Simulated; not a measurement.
Input (B3LYP-D3(BJ)/def2-TZVP):

Input:
```yaml
crystal:
  periodic: [false, false, false]
  atoms:
    - {symbol: C, position_ang: [-0.00245591, 0.73741472, 0.04805107]}
    - {symbol: C, position_ang: [-1.14227268, -0.28028189, -0.02062285]}
    - {symbol: S, position_ang: [-0.00410915, -1.64513812, -0.46869459]}
    - {symbol: C, position_ang: [1.13663484, -0.28093693, -0.02292796]}
    - {symbol: H, position_ang: [-0.00123472, 1.34589045, 0.95209017]}
    - {symbol: H, position_ang: [-0.00293802, 1.40016163, -0.81657587]}
    - {symbol: H, position_ang: [-1.89769157, -0.10050089, -0.78104782]}
    - {symbol: H, position_ang: [-1.61959101, -0.48365121, 0.93571267]}
    - {symbol: H, position_ang: [1.88977252, -0.10183545, -0.78553314]}
    - {symbol: H, position_ang: [1.61582180, -0.48493558, 0.93236740]}
basis:
  gaussian:
    orbitals: def2-TZVP
hamiltonian:
  xc: b3lyp
  dispersion: d3bj
relax: {f_tol: 0.002, max_steps: 150}
```

Output:

```
Functional definition: B3LYP
integrals: 0.08 GiB planned
1075 factors; their error is unknown
mean field: 0.77 GiB planned
mean field evaluation 1: about -14035.7570 eV, gradient 6.5e1 eV
mean field evaluation 2: about -14020.7177 eV, gradient 9.9e1 eV
mean field evaluation 4: about -14045.7112 eV, gradient 2.7e0 eV
mean field evaluation 8: about -14045.7240 eV, gradient 3.0e-2 eV
mean field evaluation 16: about -14045.7154 eV, gradient 7.8e-5 eV
mean field -14045.71541652 eV, -516.1705210293 hartree, gradient 3.3e-5 eV, S^2 0.000000; 0 other end points of the search recorded, 0 dependent functions left out
the calculation of the forces begins
reference -14045.71566637 eV, -516.1705302111 hartree; 20, 20 occupied and 146, 146 virtual orbitals, 1075 factors
relax step   1: F+E_penalty+E_count = -14046.08883488 eV  Δ(F+E_penalty+E_count) = +0.000e0 eV  max|allowed force component| = 5.175e-1 eV/Å  Δτ_max = 0.0000 Å  (29 SCF iters, accepted)
these checks for a lower state are left out or cut short: starts, cluster_reference, orbital_swaps, neighbouring_geometries, increment
integrals: 0.08 GiB planned
1075 factors; their error is unknown
mean field: 0.77 GiB planned
mean field -14045.73323326 eV, -516.1711757824 hartree, gradient 1.6e-5 eV, S^2 0.000000; 0 other end points of the search recorded, 0 dependent functions left out
the calculation of the forces begins
reference -14045.73348379 eV, -516.1711849891 hartree; 20, 20 occupied and 146, 146 virtual orbitals, 1075 factors
relax step   2: F+E_penalty+E_count = -14046.10563948 eV  Δ(F+E_penalty+E_count) = -1.680e-2 eV  max|allowed force component| = 2.182e-1 eV/Å  Δτ_max = 0.0327 Å  (32 SCF iters, accepted)
these checks for a lower state are left out or cut short: starts, cluster_reference, orbital_swaps, neighbouring_geometries, increment
integrals: 0.08 GiB planned
1075 factors; their error is unknown
mean field: 0.77 GiB planned
mean field evaluation 32: about -14045.7358 eV, gradient 1.6e-5 eV
mean field -14045.73583705 eV, -516.1712714701 hartree, gradient 1.6e-5 eV, S^2 0.000000; 0 other end points of the search recorded, 0 dependent functions left out
the calculation of the forces begins
reference -14045.73608764 eV, -516.1712806789 hartree; 20, 20 occupied and 146, 146 virtual orbitals, 1075 factors
relax step   3: F+E_penalty+E_count = -14046.10788150 eV  Δ(F+E_penalty+E_count) = -2.242e-3 eV  max|allowed force component| = 5.222e-2 eV/Å  Δτ_max = 0.0133 Å  (31 SCF iters, accepted)
these checks for a lower state are left out or cut short: starts, cluster_reference, orbital_swaps, neighbouring_geometries, increment
integrals: 0.08 GiB planned
1075 factors; their error is unknown
mean field: 0.77 GiB planned
mean field -14045.73758816 eV, -516.1713358221 hartree, gradient 1.6e-5 eV, S^2 0.000000; 0 other end points of the search recorded, 0 dependent functions left out
the calculation of the forces begins
reference -14045.73783857 eV, -516.1713450244 hartree; 20, 20 occupied and 146, 146 virtual orbitals, 1075 factors
relax step   4: F+E_penalty+E_count = -14046.10997208 eV  Δ(F+E_penalty+E_count) = -2.091e-3 eV  max|allowed force component| = 6.601e-2 eV/Å  Δτ_max = 0.0429 Å  (30 SCF iters, accepted)
these checks for a lower state are left out or cut short: starts, cluster_reference, orbital_swaps, neighbouring_geometries, increment
integrals: 0.08 GiB planned
1075 factors; their error is unknown
mean field: 0.77 GiB planned
mean field -14045.73881199 eV, -516.1713807969 hartree, gradient 1.7e-5 eV, S^2 0.000000; 0 other end points of the search recorded, 0 dependent functions left out
the calculation of the forces begins
reference -14045.73906288 eV, -516.1713900168 hartree; 20, 20 occupied and 146, 146 virtual orbitals, 1075 factors
relax step   5: F+E_penalty+E_count = -14046.11159530 eV  Δ(F+E_penalty+E_count) = -1.623e-3 eV  max|allowed force component| = 1.022e-1 eV/Å  Δτ_max = 0.0689 Å  (30 SCF iters, accepted)
these checks for a lower state are left out or cut short: starts, cluster_reference, orbital_swaps, neighbouring_geometries, increment
integrals: 0.08 GiB planned
1075 factors; their error is unknown
mean field: 0.77 GiB planned
mean field -14045.73930960 eV, -516.1713990839 hartree, gradient 1.6e-5 eV, S^2 0.000000; 0 other end points of the search recorded, 0 dependent functions left out
the calculation of the forces begins
reference -14045.73956044 eV, -516.1714083019 hartree; 20, 20 occupied and 146, 146 virtual orbitals, 1075 factors
relax step   6: F+E_penalty+E_count = -14046.11215113 eV  Δ(F+E_penalty+E_count) = -5.558e-4 eV  max|allowed force component| = 5.097e-2 eV/Å  Δτ_max = 0.0123 Å  (31 SCF iters, accepted)
these checks for a lower state are left out or cut short: starts, cluster_reference, orbital_swaps, neighbouring_geometries, increment
integrals: 0.08 GiB planned
1075 factors; their error is unknown
mean field: 0.77 GiB planned
mean field -14045.73927713 eV, -516.1713978906 hartree, gradient 1.6e-5 eV, S^2 0.000000; 0 other end points of the search recorded, 0 dependent functions left out
the calculation of the forces begins
reference -14045.73952806 eV, -516.1714071121 hartree; 20, 20 occupied and 146, 146 virtual orbitals, 1075 factors
relax step   7: F+E_penalty+E_count = -14046.11229657 eV  Δ(F+E_penalty+E_count) = -1.454e-4 eV  max|allowed force component| = 3.195e-3 eV/Å  Δτ_max = 0.0070 Å  (31 SCF iters, accepted)
these checks for a lower state are left out or cut short: starts, cluster_reference, orbital_swaps, neighbouring_geometries, increment
integrals: 0.08 GiB planned
1075 factors; their error is unknown
mean field: 0.77 GiB planned
mean field evaluation 64: about -14045.7393 eV, gradient 2.8e-4 eV
mean field -14045.73924938 eV, -516.1713968706 hartree, gradient 1.6e-5 eV, S^2 0.000000; 0 other end points of the search recorded, 0 dependent functions left out
the calculation of the forces begins
reference -14045.73950033 eV, -516.1714060928 hartree; 20, 20 occupied and 146, 146 virtual orbitals, 1075 factors
relax step   8: F+E_penalty+E_count = -14046.11230419 eV  Δ(F+E_penalty+E_count) = -7.617e-6 eV  max|allowed force component| = 2.738e-4 eV/Å  Δτ_max = 0.0029 Å  (32 SCF iters, accepted)
integrals: 0.08 GiB planned
1075 factors; their error is unknown
mean field: 0.77 GiB planned
mean field -14045.73924938 eV, -516.1713968706 hartree, gradient 1.6e-5 eV, S^2 0.000000; 1 other end points of the search recorded, 0 dependent functions left out
the calculation of the forces begins
reference -14045.73950033 eV, -516.1714060928 hartree; 20, 20 occupied and 146, 146 virtual orbitals, 1075 factors
Total energy: -14046.11255514 eV, -516.1851156043 hartree
Atom 0 at    -0.002496     0.738578     0.024368 Å, force     0.000050     0.000133    -0.000113 eV/Å
Atom 1 at    -1.151321    -0.286242    -0.008407 Å, force     0.000112     0.000109    -0.000203 eV/Å
Atom 2 at    -0.004106    -1.608300    -0.603954 Å, force    -0.000042     0.000274    -0.000182 eV/Å
Atom 3 at     1.145459    -0.287130    -0.010988 Å, force    -0.000041     0.000141    -0.000183 eV/Å
Atom 4 at    -0.001263     1.410012     0.884659 Å, force    -0.000032     0.000021    -0.000225 eV/Å
Atom 5 at    -0.003279     1.342123    -0.882887 Å, force    -0.000016    -0.000111     0.000038 eV/Å
Atom 6 at    -1.972716    -0.071171    -0.688001 Å, force    -0.000167    -0.000129     0.000264 eV/Å
Atom 7 at    -1.547817    -0.528900     0.976963 Å, force     0.000114    -0.000152     0.000175 eV/Å
Atom 8 at     1.965493    -0.072691    -0.692424 Å, force     0.000149    -0.000135     0.000270 eV/Å
Atom 9 at     1.543982    -0.530093     0.973490 Å, force    -0.000128    -0.000151     0.000160 eV/Å
Dipole moment:     0.000313     0.371520     0.151728 e Å
```
